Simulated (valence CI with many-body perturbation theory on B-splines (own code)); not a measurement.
Values are calculated unless marked as measured or tabulated.
Mc76+ in three bases

Method: configuration interaction combined with many-body perturbation theory (CI+MBPT): three valence electrons over a frozen Dirac-Fock core [Kr], radial functions for each j: 7 s, 7 p, 8 d, 6 f, 4 g, 1 h, with the one-electron correlation potential Σ1 (screened to all orders), the two-electron term Σ2, the three-electron term Σ3, Breit, model QED; selected single and double excitations, second order for the rest, scaled by the run's own slope (own B-spline code, finite nucleus).

The last digits are not significant, and no measured levels were compared; by estimate large intervals hold to a few tenths of a per cent, small ones and those within an open d or f shell to about a per cent. The list stops below the first excitations out of the core. Only levels of the ground parity were solved; by the run's estimate the other parity begins above the list, which can be wrong where configurations are misplaced. The start configuration was taken from a lighter ion of the sequence.

The reference run has the lowest level (4d3/2^3) J=3/2 and an ionisation energy of 6136.89 eV. Its largest variational space holds 4295 state functions.

Levels are named by their leading jj configuration (3d3/2^4 stands for four electrons in 3d with j = 3/2), which in mixed levels can hold well under half, so a name can repeat and another be missing. Letters in brackets count levels of one name in rising energy.

Changed runs:
A. basis 6 s, 6 p, 5 d, 5 f, 1 g
B. basis 5 s, 5 p, 4 d, 4 f

Excitation energies of the reference run in cm⁻¹, and shifts in cm⁻¹:

```
                    Level  Reference      A      B
(4d3/2^2 4d5/2) J=5/2 [a]    1421840   -216   -633
    (4d3/2^2 4d5/2) J=3/2    1452440   -187   -308
    (4d3/2^2 4d5/2) J=9/2    1480250    +12   +183
    (4d3/2^2 4d5/2) J=7/2    1485920    -17   +100
    (4d3/2^2 4d5/2) J=1/2    1486000    -98    +64
(4d3/2^2 4d5/2) J=5/2 [b]    1631500   +117   +838
   Ionisation energy (eV)    6136.89  -0.05  -0.15
```

Time and hardware: 3 timed runs behind this needed 30 to 37 s of wall time each, on one thread of Arm Neoverse V1. The hosts were shared with other jobs, which can slow a run.
